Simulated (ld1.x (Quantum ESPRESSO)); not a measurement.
# An all-electron radial function and its pseudo partner (curium (Cm))

Columns: radius, all-electron u(r) and pseudo u(r) of the 6s shell (level -56.11 eV) of curium in the configuration [Xe] 4f14 5d10 5f7 6s2 6p6 6d1 7s2 7p0; PBEsol, scalar-relativistic, RRKJ scheme, ld1.x (Quantum ESPRESSO) 7.5.

```json
{"r (bohr)": "0.173", "all-electron": "-0.1717", "pseudo": "-0.0779"}
{"r (bohr)": "0.345", "all-electron": "0.0723", "pseudo": "-0.1722"}
{"r (bohr)": "0.518", "all-electron": "0.5812", "pseudo": "-0.3026"}
{"r (bohr)": "0.690", "all-electron": "0.1001", "pseudo": "-0.4826"}
{"r (bohr)": "0.862", "all-electron": "-0.5371", "pseudo": "-0.7046"}
{"r (bohr)": "1.035", "all-electron": "-0.9259", "pseudo": "-0.9149"}
{"r (bohr)": "1.208", "all-electron": "-1.0484", "pseudo": "-1.0256"}
{"r (bohr)": "1.380", "all-electron": "-1.0017", "pseudo": "-0.9971"}
{"r (bohr)": "1.553", "all-electron": "-0.8729", "pseudo": "-0.8729"}
{"r (bohr)": "1.725", "all-electron": "-0.7199", "pseudo": "-0.7199"}
{"r (bohr)": "1.898", "all-electron": "-0.5715", "pseudo": "-0.5715"}
{"r (bohr)": "2.070", "all-electron": "-0.4428", "pseudo": "-0.4428"}
{"r (bohr)": "2.242", "all-electron": "-0.3368", "pseudo": "-0.3368"}
{"r (bohr)": "2.415", "all-electron": "-0.2524", "pseudo": "-0.2524"}
{"r (bohr)": "2.588", "all-electron": "-0.1872", "pseudo": "-0.1872"}
{"r (bohr)": "2.760", "all-electron": "-0.1380", "pseudo": "-0.1380"}
{"r (bohr)": "2.932", "all-electron": "-0.1011", "pseudo": "-0.1011"}
{"r (bohr)": "3.105", "all-electron": "-0.0736", "pseudo": "-0.0736"}
{"r (bohr)": "3.278", "all-electron": "-0.0534", "pseudo": "-0.0534"}
{"r (bohr)": "3.450", "all-electron": "-0.0387", "pseudo": "-0.0387"}
{"r (bohr)": "3.623", "all-electron": "-0.0279", "pseudo": "-0.0279"}
{"r (bohr)": "3.795", "all-electron": "-0.0201", "pseudo": "-0.0201"}
{"r (bohr)": "3.968", "all-electron": "-0.0145", "pseudo": "-0.0145"}
{"r (bohr)": "4.140", "all-electron": "-0.0104", "pseudo": "-0.0104"}
{"r (bohr)": "4.312", "all-electron": "-0.0074", "pseudo": "-0.0074"}
{"r (bohr)": "4.485", "all-electron": "-0.0053", "pseudo": "-0.0053"}
```

Task: How many radial nodes do the two functions have?

Result: The all-electron 6s function has n − l − 1 = 5 (the table is too coarse to show those close to the nucleus); the pseudo-wave has 0, since the states of the same l below it are removed with the core.

Task: At about which radius was the pseudo-wave matched?

Result: 1.65 bohr, where the columns begin to agree (steps of 0.17 bohr).

Task: Where does each function peak?

Result: Outermost all-electron maximum near 1.21 bohr, pseudo maximum near 1.21 bohr (to the table’s step).

Task: Is the pseudo-wave norm-conserving?

Result: Yes: the RRKJ scheme keeps the norm inside the radius equal to the all-electron one, which fixes the energy derivative of the logarithmic derivative at the level.

The calculation behind this needed 2.2 s on one thread (processor not recorded).
